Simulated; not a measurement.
Calculated with an electronic-structure code (gas phase, PBE0-D4/def2-TZVP geometries, no zero-point term in ΔE). CCSD(T)/CBS is the MP2 limit (def2-TZVPP, def2-QZVPP) plus CCSD(T) − MP2 in def2-TZVPP, frozen cores. Functionals use def2-TZVPP. B3LYP here is the variant with VWN-RPA as its local correlation; programs differ in this. For Ga, Se outer-core shells are correlated without core-valence functions, which leaves a few kJ/mol of doubt a bond. Scalar relativity is left out up to krypton. One conformer a species, not always the lowest.

Reaction (ligand exchange at a Ga–O bond): `[CH3][GaH][O]CF` + `C[SeH]` → `[CH3][GaH][Se]C` + `OCF`

`[CH3][GaH][O]CF`:

Cartesian coordinates in Å:
```
C -0.798 0.745 1.350
Ga 0.468 1.234 -0.055
O 1.093 -0.098 -1.121
C 0.534 -1.333 -1.118
F -0.844 -1.250 -1.333
H -0.466 -0.161 1.863
H -1.767 0.523 0.895
H -0.925 1.542 2.082
H 1.117 2.590 -0.459
H 0.940 -1.930 -1.941
H 0.649 -1.863 -0.162
```

`C[SeH]`:

Cartesian coordinates in Å:
```
C -0.516 -0.131 -0.120
Se 0.909 0.607 0.986
H -0.584 0.404 -1.064
H -1.437 0.014 0.443
H -0.360 -1.194 -0.286
H 1.989 0.299 0.040
```

`[CH3][GaH][Se]C`:

Cartesian coordinates in Å:
```
C 0.548 1.136 -1.173
Ga 0.691 -0.823 -1.160
Se -0.195 -1.984 0.644
C -0.884 -0.486 1.706
H 0.995 1.556 -0.269
H 1.045 1.568 -2.043
H -0.503 1.435 -1.188
H 1.350 -1.724 -2.258
H -1.641 0.059 1.148
H -1.333 -0.917 2.599
H -0.074 0.180 1.994
```

`OCF`:

Cartesian coordinates in Å:
```
O -0.939 0.536 0.023
C 0.338 0.043 0.059
F 0.676 -0.549 -1.142
H -1.562 -0.197 0.018
H 0.479 -0.723 0.830
H 1.009 0.890 0.213
```

(1) Is it downhill or uphill in electronic energy at CCSD(T)/CBS, and by how much? (Best estimate.)

(2) What do these levels give: B3LYP-D4, ωB97M-V, PBE, PBE0, SCS-MP2/def2-TZVPP, CCSD/def2-TZVPP? (An estimate is asked.)

Largest T1 diagnostic among the species: 0.013.

Results:

(1) The calculation gave: Downhill: ΔE = -40.1 kJ/mol.

(2) Computed: B3LYP-D4 -36.2, ωB97M-V -34.7, PBE -41.5, PBE0 -43.9, SCS-MP2/def2-TZVPP -32.7, CCSD/def2-TZVPP -33.9 kJ/mol.

Wall times of runs on species here (6 to 11 atoms): PBE0-D4/def2-TZVPP single point (4 runs), 0.9 to 4.3 s each; B3LYP-D4/def2-TZVPP single point (4 runs), 1.1 to 6.5 s each; wB97M-V/def2-TZVPP single point (4 runs), 3.1 to 16 s each; PBE0-D4/def2-TZVP relaxation (4 runs), 6.5 to 87 s each; PBE0-D4/def2-TZVP vibrational analysis (3 runs), 24 s to 3.6 min each; CCSD(T)/def2-TZVPP single point (4 runs), 7.5 s to 5.4 min each. They ran on 2 to 4 threads of Arm Neoverse V1 or Arm Neoverse V2 (where recorded). Some hosts were shared, and the program was a development build.
